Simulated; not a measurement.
Species: Ra II. Configuration: [Hg] 6p4 7s1 7p2 (not the ground configuration).

Method: scalar-relativistic Kohn-Sham, PBE, spin-polarised, spherical densities, finite nucleus; open shells are filled with parallel spins first (spin-orbit coupling, left out, can overturn this in heavy ions); Fermi nuclear charge, rms radius 5.7211 fm; computed with a radial shooting solver on a logarithmic mesh with Libxc functionals.

Energy parts (hartree):
total: -24961.3374
kinetic: 28826.1844
electron-nucleus: -62701.4300
Hartree: 9349.4836
exchange-correlation: -435.5754

Orbitals (lengths in bohr, moments of r in powers of bohr; <r^-3> diverges for s and p1/2):
| orbital | occ. | eigenvalue (hartree) | <1/r> | <r^-3> | <r^2> |
|---|---|---|---|---|---|
| 1s up | 1 | -3826.966 | 113.5 | - | 0.0002963 |
| 1s down | 1 | -3826.963 | 113.5 | - | 0.0002963 |
| 2s up | 1 | -703.9001 | 26.72 | - | 0.004453 |
| 2s down | 1 | -703.8985 | 26.72 | - | 0.004453 |
| 2p up | 3 | -593.5286 | 22.83 | 39410 | 0.003896 |
| 2p down | 3 | -593.5262 | 22.83 | 39410 | 0.003896 |
| 3s up | 1 | -175.0779 | 9.882 | - | 0.02853 |
| 3s down | 1 | -175.0759 | 9.882 | - | 0.02853 |
| 3p up | 3 | -144.0523 | 8.774 | 9394 | 0.03012 |
| 3p down | 3 | -144.0500 | 8.773 | 9394 | 0.03012 |
| 3d up | 5 | -115.1955 | 8.181 | 1084 | 0.02502 |
| 3d down | 5 | -115.1934 | 8.181 | 1084 | 0.02502 |
| 4s up | 1 | -43.41393 | 4.293 | - | 0.1334 |
| 4s down | 1 | -43.41059 | 4.293 | - | 0.1334 |
| 4p up | 3 | -33.25654 | 3.815 | 2407 | 0.1543 |
| 4p down | 3 | -33.25300 | 3.816 | 2407 | 0.1543 |
| 4d up | 5 | -22.38184 | 3.443 | 250.5 | 0.1700 |
| 4d down | 5 | -22.37790 | 3.444 | 250.5 | 0.1699 |
| 4f up | 7 | -10.62868 | 3.087 | 54.33 | 0.1771 |
| 4f down | 7 | -10.62443 | 3.087 | 54.34 | 0.1771 |
| 5s up | 1 | -9.50816 | 1.891 | - | 0.5983 |
| 5s down | 1 | -9.49923 | 1.891 | - | 0.5982 |
| 5p up | 3 | -6.47348 | 1.634 | 527.0 | 0.7646 |
| 5p down | 3 | -6.46447 | 1.635 | 527.2 | 0.7632 |
| 5d up | 5 | -3.14758 | 1.324 | 42.42 | 1.124 |
| 5d down | 5 | -3.13169 | 1.329 | 42.74 | 1.113 |
| 6s up | 1 | -1.85357 | 0.7971 | - | 2.981 |
| 6s down | 1 | -1.78920 | 0.8034 | - | 2.958 |
| 6p up | 3 | -1.13261 | 0.6502 | 86.47 | 4.369 |
| 6p down | 1 | -1.06090 | 0.6504 | 86.88 | 4.388 |
| 7s up | 1 | -0.43660 | 0.3325 | - | 15.84 |
| 6d up | 0 | -0.42927 | 0.4327 | 4.406 | 9.851 |
| 7s down | 0 | -0.37020 | 0.3445 | - | 14.90 |
| 6d down | 0 | -0.36324 | 0.4332 | 4.318 | 9.600 |
| 7p up | 2 | -0.28147 | 0.2696 | 14.69 | 23.89 |

The highest occupied level is 7p up at -7.659 eV. The configuration is held as typed, so some empty levels lie below it. The electron density at the nucleus is 4.848e+06 e/bohr^3 (large components only). Spin moment in Bohr magnetons: 5. The spin density at the nucleus is 130.3 e/bohr^3 (1s -1.8, 2s 0.9, 3s 0.9, 4s 0.4, 5s 1.6, 6s -20.3, 7s 148.6).

The run behind this needed 0.43 s on one thread (processor not recorded).
